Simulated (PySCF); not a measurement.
aminoborane (H4BN), singlet, geometry from GFN2-xTB. Base run: PySCF with MP2/6-31G.

PySCF was given this input:
```python
from pyscf import gto, scf, mp

mol = gto.M(
    atom='''
B    -0.773072    0.038104   -0.006109
N     0.602765   -0.029710    0.004763
H    -1.389463   -0.957864   -0.026227
H    -1.288779    1.089872    0.005064
H     1.203192    0.777969    0.021946
H     1.121057   -0.892529   -0.003580
''',
    basis='6-31g',
    charge=0,
    spin=0,
    verbose=4,
)

mf = scf.RHF(mol)
mf.kernel()

pt = mp.MP2(mf)
pt.kernel()
print('E(MP2) = %.10f' % pt.e_tot)
```

Each row names what was changed in the base input (with any setting that the change needs).

```
change                         ΔE vs base (kcal/mol)  SCF-reference <S^2>  SCF cycles  SCF-reference dipole (D)
-----------------------------  ---------------------  -------------------  ----------  ------------------------
base                                           0.000                0.000           9                      1.81
charge = 1; multiplicity = 2                   248.9                0.756          10                         -
reference = unrestricted                       0.000                0.000           9                      1.81
charge = 2; multiplicity = 1                   789.2                0.000          10                         -
charge = -1; multiplicity = 2                   92.1                0.761          11                         -
charge = 0; multiplicity = 5                   352.0                6.013          10                      2.16
charge = 0; multiplicity = 3                   156.4                2.020          10                      6.41
charge = 1; multiplicity = 4                   398.0                3.766          10                         -
```

Open shells are given as the SCF converged; they aren't shown to be the lowest states, and a large step between rows can be another state.

All states are at the same geometry, so the differences are vertical. Another spin state of an ion may lie lower. Anions depend strongly on diffuse functions, and one that lies above the neutral species isn't bound at this level. A row whose <S^2> is well above S(S+1) is a mixture of spin states.
